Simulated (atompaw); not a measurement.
## neptunium: one change to a PAW (atompaw) potential, before and after

```json
{"Element": "Np (Z = 93)", "Generator": "atompaw 4.2.0.5", "Type": "PAW", "Functional": "PBEsol", "Relativity": "scalar-relativistic", "Frozen core": "[Rn]", "Valence charge": "7", "Reference configuration": "5f4 6d1 7s0 7p0 (charge +2)", "Partial waves": "7s (bound, empty): rc 3.00 bohr; 7s channel at 0.05 Ry: rc 2.95 bohr; 7p (bound, empty): rc 3.00 bohr; 7p channel at 2.15 Ry: rc 3.00 bohr; 6d (bound): rc 3.00 bohr; 6d channel at 1.15 Ry: rc 3.00 bohr; 5f (bound): rc 1.70 bohr; 5f channel at 0.5 Ry: rc 3.00 bohr", "Local potential": "bessel scheme, radius 2.90 bohr", "Core correction": "smooth core density matched at 1.60 bohr", "Augmentation charge": "sinc compensation charge, radius 2.30 bohr; PAW radius 3.00 bohr; waves and projectors: custom polynom2 7 10 vanderbiltortho"}
```

All-electron outer shells of the reference configuration (PBEsol, scalar-relativistic, ld1.x):

```
shell  level (eV)  outermost node (bohr)  outermost maximum (bohr)
   6s      -63.34                   0.76                      1.32
   6p      -37.29                   0.87                      1.58
   5f      -17.53                   0.43                      1.02
   7s      -15.08                   1.69                      3.13
   6d      -14.29                   1.04                      2.24
   7p      -10.07                   2.10                      4.02
```

Change: local potential bessel scheme, radius 1.90 bohr.

Cutoffs: the cutoffs (Ry, on a coarse ladder) from which the occupation-weighted sum of valence levels, in a spherical-Bessel basis at the reference potential, stays within 10 and 1 mRy of its value at 400 Ry; they do not see the model core or the augmentation charge, which bear on the density cutoff.

Problem. What does the change do?

Solution. The bound ghosts move from p to p, s; the range in which the s phases agree widens (upper end 0.6 → 2.7); the range in which the p phases agree widens (upper end -0.2 → 4.4). A state that the projectors do not describe sees the local part alone, so a deeper or shallower local part can create or remove a ghost.

| quantity | base | changed |
| --- | --- | --- |
| cutoff, loose | 160 Ry | 160 Ry |
| cutoff, tight | over 300 Ry | over 300 Ry |
| bound ghosts | p | s, p |
| s: phases at 3.02 bohr within 0.05 rad from the reference energy up to (Ry; the scan ends near 5) | 0.6 | 2.7 |
| p: phases at 3.02 bohr within 0.05 rad from the reference energy up to (Ry; the scan ends near 5) | -0.2 | 4.4 |
| d: phases at 3.02 bohr within 0.05 rad from the reference energy up to (Ry; the scan ends near 5) | 2.3 | to the end of the scan |
| f: phases at 3.02 bohr within 0.05 rad from the reference energy up to (Ry; the scan ends near 5) | 4.3 | 4.3 |
| lowest overlap eigenvalue by channel | s 0.42, p 0.59, d 0.84, f 0.64 | s 0.39, p 0.59, d 0.83, f 0.67 |

 A true bound ghost makes a file unfit for plane-wave use even where its test errors are small: the radial tests pick states by their node count and pass the ghost by. The cutoffs see the waves, projectors and local potential, not the compensation charge or the core.

Of two timed runs behind this, the shorter took 8.7 s of wall time and the longer 10 s, on one thread (processor not recorded).
